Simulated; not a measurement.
Al₂C₂S₂N₂Cl₄⁺, that is (Cl2Al-mu-NCS)2 with one electron fewer. The state is a doublet with charge 1. Geometry PBE0-D4/def2-SVP, that of the neutral singlet; atoms count from 1.

```xyz
12

Al   -0.052    1.236   -0.734
Cl    1.719    2.121   -1.414
Cl   -1.896    2.149   -1.123
N    -0.095   -0.668   -1.119
C    -0.201   -1.296   -2.167
S    -0.335   -2.088   -3.491
Al    0.074   -1.236    0.732
Cl    1.935   -2.121    1.102
Cl   -1.677   -2.150    1.427
N     0.095    0.668    1.119
C     0.170    1.296    2.170
S     0.264    2.089    3.497
```

(1) Estimate the Mulliken populations from the PBE0/def2-TZVP orbitals of the program.

(2) Where does the spin sit?

(3) And the Mayer bond orders between heavy atoms (over 0.3)?

Results:

(1) 
```csv
atom,charge (e),spin (α − β)
Al1,0.42,-0.03
Cl2,-0.13,0.07
Cl3,-0.13,0.06
N4,-0.08,0.17
C5,0.21,-0.09
S6,0.21,0.32
Al7,0.42,-0.03
Cl8,-0.13,0.07
Cl9,-0.13,0.06
N10,-0.08,0.17
C11,0.21,-0.09
S12,0.21,0.32
```
Mulliken values depend strongly on the basis.

(2) Summed by element: Al -0.05, Cl 0.26, N 0.35, C -0.19, S 0.64, of 1 unpaired in all. Largest on single atoms: S6 0.32, S12 0.32, N4 0.17.

(3) Al1–Cl2 1.27 (2.09 Å); Al1–Cl3 1.27 (2.09 Å); Al1–N4 0.65 (1.94 Å); Al1–N10 0.65 (1.94 Å); N4–C5 1.81 (1.23 Å); N4–Al7 0.65 (1.94 Å); C5–S6 2.15 (1.55 Å); Al7–Cl8 1.27 (2.09 Å); Al7–Cl9 1.27 (2.09 Å); Al7–N10 0.65 (1.94 Å); N10–C11 1.81 (1.23 Å); C11–S12 2.15 (1.55 Å).
